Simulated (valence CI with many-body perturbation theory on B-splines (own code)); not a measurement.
**Forbidden lines of Bk25+**

Computed by relativistic CI+MBPT: four valence electrons over a frozen Dirac-Fock core [Xe] 4f14, radial functions for each j: 7 s, 7 p, 8 d, 6 f, 4 g, 1 h, with the one-electron correlation potential Σ1, the two-electron term Σ2, the three-electron term Σ3, Breit, model QED; selected CI, second order for the rest, scaled by the run's own slope (own B-spline code, finite nucleus).

No measured levels were compared; by estimate terms of the open shell hold to 2 to 4 % of their energy, and close levels can change places. Excitations out of the core, of the other parity, are not computed and may begin above about 90.3 eV (a cautious bound); beyond it only levels of the ground parity were kept, without lifetimes.

Lines 51 to 100 of 120 in falling wavelength, among levels below 728130 cm⁻¹, chosen from the decays that carry over 1 % of a level's rate. Wavelengths and rates use the calculated energies, so an error of 5000 cm⁻¹ moves a line at 812.4 Å by 4.1 % and its rate by three times that or more. Electric multipoles are in the length gauge, E1 and E2 with the static RPA response of the core. Weak lines are less certain than strong ones. Lines between different terms over intervals too small for the method are left out, as are lines whose strength nearly cancels.

Levels are named by their leading jj configuration (3d3/2^4 stands for four electrons in 3d with j = 3/2), which in mixed levels can hold well under half, so a name can repeat and another be missing. Letters in brackets count levels of one name in rising energy.

```
λ vac (Å)                      Upper                      Lower  Type   A (s⁻¹)  Branch %
    812.4    (5d3/2 5d5/2^3) J=3 [a]  (5d3/2^2 5d5/2^2) J=3 [a]    M1  2.62e+04      35.4
    810.1    (5d3/2 5d5/2^3) J=4 [a]  (5d3/2^2 5d5/2^2) J=4 [a]    M1  4.60e+04      70.1
    809.6  (5d3/2^2 5d5/2^2) J=2 [a]        (5d3/2^3 5d5/2) J=1    M1  4.22e+04      82.5
    806.8    (5d3/2 5d5/2^3) J=4 [b]  (5d3/2^2 5d5/2^2) J=4 [c]    M1  1.14e+04      25.2
    805.8  (5d3/2^2 5d5/2^2) J=2 [b]        (5d3/2^3 5d5/2) J=3    M1  1.47e+02       1.6
    791.4        (5d3/2 5d5/2^3) J=5      (5d3/2^2 5d5/2^2) J=5    M1  1.00e+04      27.6
    791.4    (5d3/2 5d5/2^3) J=2 [a]  (5d3/2^2 5d5/2^2) J=3 [b]    M1  1.76e+04      29.3
    789.4              (5d5/2^4) J=2    (5d3/2 5d5/2^3) J=3 [b]    M1  7.24e+03       7.2
    788.9    (5d3/2 5d5/2^3) J=3 [b]  (5d3/2^2 5d5/2^2) J=2 [b]    M1  7.80e+03      17.5
    788.5  (5d3/2^2 5d5/2^2) J=3 [b]        (5d3/2^3 5d5/2) J=2    M1  6.56e+02       3.2
    786.8              (5d5/2^4) J=4        (5d3/2 5d5/2^3) J=5    M1  1.18e+04      12.1
    780.7    (5d3/2 5d5/2^3) J=1 [b]  (5d3/2^2 5d5/2^2) J=2 [c]    M1  1.56e+04      28.8
    778.4    (5d3/2 5d5/2^3) J=3 [b]  (5d3/2^2 5d5/2^2) J=4 [b]    M1  5.78e+03      13.0
    774.9        (5d3/2 5d5/2^3) J=6      (5d3/2^2 5d5/2^2) J=5    M1  1.70e+04      54.7
    774.7    (5d3/2 5d5/2^3) J=3 [c]  (5d3/2^2 5d5/2^2) J=2 [c]    M1  1.13e+04      30.2
    772.3  (5d3/2^2 5d5/2^2) J=3 [b]        (5d3/2^3 5d5/2) J=4    M1  1.55e+04      76.5
    765.0    (5d3/2 5d5/2^3) J=3 [a]  (5d3/2^2 5d5/2^2) J=2 [a]    M1  4.20e+04      56.8
    764.8    (5d3/2 5d5/2^3) J=3 [b]  (5d3/2^2 5d5/2^2) J=3 [b]    M1  1.70e+04      38.1
    764.5  (5d3/2^2 5d5/2^2) J=2 [b]        (5d3/2^3 5d5/2) J=2    M1  7.34e+03      78.6
    763.0              (5d5/2^4) J=2    (5d3/2 5d5/2^3) J=2 [a]    M1  2.55e+04      25.5
    759.0  (5d3/2^2 5d5/2^2) J=4 [b]        (5d3/2^3 5d5/2) J=4    M1  1.92e+02       3.0
    755.4        (5d3/2^3 5d5/2) J=2              (5d3/2^4) J=0    E2  6.99e+01      15.8
    747.0    (5d3/2 5d5/2^3) J=2 [a]      (5d3/2^2 5d5/2^2) J=1    M1  7.42e+03      12.3
    724.9    (5d3/2 5d5/2^3) J=2 [b]  (5d3/2^2 5d5/2^2) J=2 [c]    M1  1.74e+04      43.7
    723.1        (5d3/2 5d5/2^3) J=5  (5d3/2^2 5d5/2^2) J=4 [a]    M1  5.96e+03      16.4
    713.1    (5d3/2 5d5/2^3) J=1 [a]  (5d3/2^2 5d5/2^2) J=2 [a]    M1  3.73e+04      40.0
    712.5              (5d5/2^4) J=4    (5d3/2 5d5/2^3) J=3 [a]    M1  3.07e+04      31.4
    706.6    (5d3/2 5d5/2^3) J=1 [a]  (5d3/2^2 5d5/2^2) J=0 [a]    M1  3.41e+04      36.6
    704.5              (5d5/2^4) J=4    (5d3/2 5d5/2^3) J=4 [a]    M1  4.84e+04      49.6
    673.2  (5d3/2^2 5d5/2^2) J=2 [c]        (5d3/2^3 5d5/2) J=3    M1  2.97e+04      73.4
    671.3              (5d5/2^4) J=2    (5d3/2 5d5/2^3) J=1 [a]    M1  3.55e+04      35.4
    670.8              (5d5/2^4) J=0    (5d3/2 5d5/2^3) J=1 [b]    M1  8.82e+04      69.3
    664.4    (5d3/2 5d5/2^3) J=2 [a]  (5d3/2^2 5d5/2^2) J=3 [a]    M1  1.61e+04      26.8
    655.6    (5d3/2 5d5/2^3) J=1 [b]  (5d3/2^2 5d5/2^2) J=2 [b]    M1  1.21e+03       2.2
    653.1        (5d3/2 5d5/2^3) J=0      (5d3/2^2 5d5/2^2) J=1    M1  3.28e+04      96.2
    645.6    (5d3/2 5d5/2^3) J=3 [b]  (5d3/2^2 5d5/2^2) J=3 [a]    M1  4.92e+03      11.0
    644.2    (5d3/2 5d5/2^3) J=3 [c]  (5d3/2^2 5d5/2^2) J=4 [b]    M1  1.80e+03       4.8
    644.1  (5d3/2^2 5d5/2^2) J=2 [c]        (5d3/2^3 5d5/2) J=2    M1  1.00e+04      24.7
    637.6    (5d3/2 5d5/2^3) J=3 [b]  (5d3/2^2 5d5/2^2) J=4 [a]    M1  5.64e+03      12.6
    636.9  (5d3/2^2 5d5/2^2) J=4 [c]        (5d3/2^3 5d5/2) J=3    M1  1.04e+04      91.2
    630.9              (5d5/2^4) J=2    (5d3/2 5d5/2^3) J=3 [a]    M1  2.58e+04      25.7
    627.8  (5d3/2^2 5d5/2^2) J=2 [b]        (5d3/2^3 5d5/2) J=1    M1  1.43e+03      15.3
    621.8    (5d3/2 5d5/2^3) J=4 [b]  (5d3/2^2 5d5/2^2) J=3 [b]    M1  1.21e+04      26.9
    615.8    (5d3/2 5d5/2^3) J=2 [b]  (5d3/2^2 5d5/2^2) J=2 [b]    M1  1.17e+03       2.9
    615.3    (5d3/2 5d5/2^3) J=3 [b]  (5d3/2^2 5d5/2^2) J=2 [a]    M1  1.07e+03       2.4
    609.7    (5d3/2 5d5/2^3) J=1 [b]      (5d3/2^2 5d5/2^2) J=1    M1  8.11e+03      15.0
    601.0    (5d3/2 5d5/2^3) J=2 [b]  (5d3/2^2 5d5/2^2) J=3 [b]    M1  3.67e+03       9.2
    575.1    (5d3/2 5d5/2^3) J=2 [b]      (5d3/2^2 5d5/2^2) J=1    M1  7.92e+03      19.9
    571.5    (5d3/2 5d5/2^3) J=4 [b]      (5d3/2^2 5d5/2^2) J=5    M1  1.54e+04      34.2
    556.7  (5d3/2^2 5d5/2^2) J=2 [d]        (5d3/2^3 5d5/2) J=3    M1  5.05e+02      15.4
```

Run time: the calculation behind this took 3.9 min of wall time on one thread of Intel Xeon at 2.3 GHz. The host was shared, so the time is rough.
